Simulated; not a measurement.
Results of a calculation; reference values are marked as such.
Fm45+, 55 electrons, occupied as [Kr] 4d10 4f9.

Level of theory: scalar-relativistic Kohn-Sham, LB94 model potential, spin-polarised, spherical densities, finite nucleus; open shells are filled with parallel spins first (spin-orbit coupling, left out, can overturn this in heavy ions); Fermi nuclear charge, rms radius 5.89 fm (estimated from 0.836 A^(1/3) + 0.57 fm) (a radial shooting solver on a logarithmic mesh with Libxc functionals).

Energy parts (eV):
part                   energy
kinetic            1121511.17
electron-nucleus  -2242856.32
Hartree             223260.30
(The LB94 potential has no energy functional, so no total or exchange-correlation energy is given.)

Orbitals (lengths in bohr, moments of r in powers of bohr):
\begin{tabular}{lrrr}
orbital & occ. & eigenvalue (eV) & <r^2> \\ \hline
1s up & 1 & -144889.4 & 0.0002043 \\
1s down & 1 & -144889.4 & 0.0002043 \\
2s up & 1 & -29540.56 & 0.003015 \\
2s down & 1 & -29540.83 & 0.003015 \\
2p up & 3 & -24120.52 & 0.002832 \\
2p down & 3 & -24120.76 & 0.002832 \\
3s up & 1 & -9022.483 & 0.01925 \\
3s down & 1 & -9021.339 & 0.01923 \\
3p up & 3 & -7542.863 & 0.02133 \\
3p down & 3 & -7541.015 & 0.02130 \\
3d up & 5 & -6427.646 & 0.01785 \\
3d down & 5 & -6426.499 & 0.01782 \\
4s up & 1 & -3649.796 & 0.08352 \\
4s down & 1 & -3639.024 & 0.08362 \\
4p up & 3 & -3149.824 & 0.09767 \\
4p down & 3 & -3139.856 & 0.09786 \\
4d up & 5 & -2717.109 & 0.1016 \\
4d down & 5 & -2707.322 & 0.1019 \\
4f up & 7 & -2302.664 & 0.08865 \\
4f down & 2 & -2292.985 & 0.08882 \\
\end{tabular}

The highest occupied level is 4f down at -2293.0 eV. Summed over all electrons, <r^2> = 2.938 bohr^2, which gives a Langevin (diamagnetic) susceptibility term of -2.33 x 10^-6 cm^3/mol. The electron density at the nucleus is 1.368e+07 e/bohr^3 (large components only). The density falls to 0.001 e/bohr^3 at r = 0.91 bohr. Spin moment in Bohr magnetons: 5.

Timing: the run behind this took 0.22 s of wall time on one thread (processor not recorded).
